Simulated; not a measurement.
## Nudged elastic band run: C2H5NSi

The input (input.yaml):

```yaml
crystal:
  periodic: [false, false, false]
  atoms:
    - { symbol: C, position_ang: [-0.685876, 1.808677, 0.26438] }
    - { symbol: "N", position_ang: [-0.524094, 0.570056, 0.521448] }
    - { symbol: C, position_ang: [0.268288, -0.201652, -0.30051] }
    - { symbol: Si, position_ang: [0.497825, -1.886079, 0.032169] }
    - { symbol: H, position_ang: [-1.317446, 2.418822, 0.922578] }
    - { symbol: H, position_ang: [-0.214359, 2.310937, -0.60341] }
    - { symbol: H, position_ang: [0.75613, 0.267366, -1.176271] }
    - { symbol: H, position_ang: [1.348837, -2.722321, -0.850583] }
    - { symbol: H, position_ang: [-0.129297, -2.565796, 1.190207] }
basis:
  gaussian: { orbitals: def2-SVP }
hamiltonian:
  xc: pbe0
  dispersion: d4
neb:
  order_check: false
  images: 5
  f_tol: 0.05
  max_iterations: 60
  initial_path: idpp
  final_atoms:
    - { symbol: C, position_ang: [-0.81639896, 1.48293848, 0.36330811] }
    - { symbol: "N", position_ang: [0.40654865, 1.18212365, 0.20905506] }
    - { symbol: C, position_ang: [0.84362212, 0.05154853, -0.41392338] }
    - { symbol: Si, position_ang: [0.23227301, -1.57010167, -0.17017745] }
    - { symbol: H, position_ang: [-1.09183441, 2.34993733, 0.97688445] }
    - { symbol: H, position_ang: [-1.62753013, 0.89546685, -0.11233512] }
    - { symbol: H, position_ang: [1.66791553, 0.19944202, -1.12507658] }
    - { symbol: H, position_ang: [0.99220015, -2.70983167, -0.74408589] }
    - { symbol: H, position_ang: [-0.60678795, -1.88151352, 1.0163588] }
```

Command:

```bash
$ dft run input.yaml --threads 1 --pin off --max-ram 2048MiB --backend cpu --events-out ev --progress --plain --runs-dir out
```

Output, in part (warnings, iteration lines, the closing report on the highest movable image, with atoms numbered from 0):

```
NEB end point (image 0): max|allowed force component| = 4.742e-3 eV/Å (the criterion of neb.relax_end_points is 1.000e-2)
NEB end point (image 6): max|allowed force component| = 1.385e-2 eV/Å (the criterion of neb.relax_end_points is 1.000e-2)
NEB iter   1: max|band force component| = 1.293e0 eV/Å  barrier→ = 0.3892 eV  barrier← = 0.3687 eV  Δτ_max = 0.1958 Å  (189 SCF iters)
NEB iter   2: max|band force component| = 8.583e-1 eV/Å  barrier→ = 0.2899 eV  barrier← = 0.2694 eV  Δτ_max = 0.0611 Å  (151 SCF iters)
NEB iter   3: max|band force component| = 3.167e-1 eV/Å  barrier→ = 0.2512 eV  barrier← = 0.2307 eV  CI = image 3  Δτ_max = 0.0847 Å  (154 SCF iters)
NEB iter   4: max|band force component| = 7.525e-1 eV/Å  barrier→ = 0.2454 eV  barrier← = 0.2249 eV  CI = image 3  Δτ_max = 0.0432 Å  (153 SCF iters)
NEB iter   5: max|band force component| = 1.630e-1 eV/Å  barrier→ = 0.2377 eV  barrier← = 0.2172 eV  CI = image 3  Δτ_max = 0.0520 Å  (157 SCF iters)
NEB iter   6: max|band force component| = 1.015e-1 eV/Å  barrier→ = 0.2364 eV  barrier← = 0.2159 eV  CI = image 3  Δτ_max = 0.0219 Å  (161 SCF iters)
NEB iter   7: max|band force component| = 5.120e-2 eV/Å  barrier→ = 0.2361 eV  barrier← = 0.2156 eV  CI = image 3  Δτ_max = 0.0119 Å  (153 SCF iters)
NEB iter   8: max|band force component| = 3.719e-2 eV/Å  barrier→ = 0.2360 eV  barrier← = 0.2155 eV  CI = image 3  Δτ_max = 0.0000 Å  (258 SCF iters)
Total energy: -11507.57333413 eV, -422.8955199161 hartree
Atom 0 at    -0.716955     1.709047     0.404507 Å, force    -0.001025     0.008265     0.002198 eV/Å
Atom 1 at     0.085274     0.805083     0.772909 Å, force    -0.000369    -0.010897    -0.003028 eV/Å
Atom 2 at     0.647055    -0.116371    -0.093938 Å, force    -0.008897     0.001689     0.013125 eV/Å
Atom 3 at     0.348921    -1.819415    -0.197698 Å, force    -0.000458     0.008418    -0.000771 eV/Å
Atom 4 at    -1.092589     2.426815     1.147532 Å, force    -0.000471    -0.003118    -0.003744 eV/Å
Atom 5 at    -1.075956     1.817012    -0.637305 Å, force     0.004171    -0.000533     0.001969 eV/Å
Atom 6 at     1.446448     0.280081    -0.737766 Å, force     0.003455    -0.003610    -0.010636 eV/Å
Atom 7 at     1.076376    -2.596846    -1.227627 Å, force     0.001499     0.001109     0.000830 eV/Å
Atom 8 at    -0.718566    -2.505397     0.569394 Å, force     0.002096    -0.001323     0.000056 eV/Å
Dipole moment:    -0.123439     0.097902    -0.219617 e Å
```

The run converged. A vibrational analysis at the climbing image gives one clearly imaginary mode, 200i cm⁻¹: a first-order saddle point.

Final band (atoms are numbered from 1 in the order of the input):

```tsv
image	path coordinate (Å)	energy (kJ/mol)	dihedral C1–N2–C3–H7 (°)
0	0.00	0.0	0
1	0.60	4.9	21
2	1.20	15.9	45
3	1.81	22.8	75
4	2.31	16.8	100
5	2.82	6.1	121
6	3.33	2.0	135
```

The run took 56 s on 1 thread of AMD EPYC 9R45 (Zen 5) (shared host), peak memory 0.18 GiB.
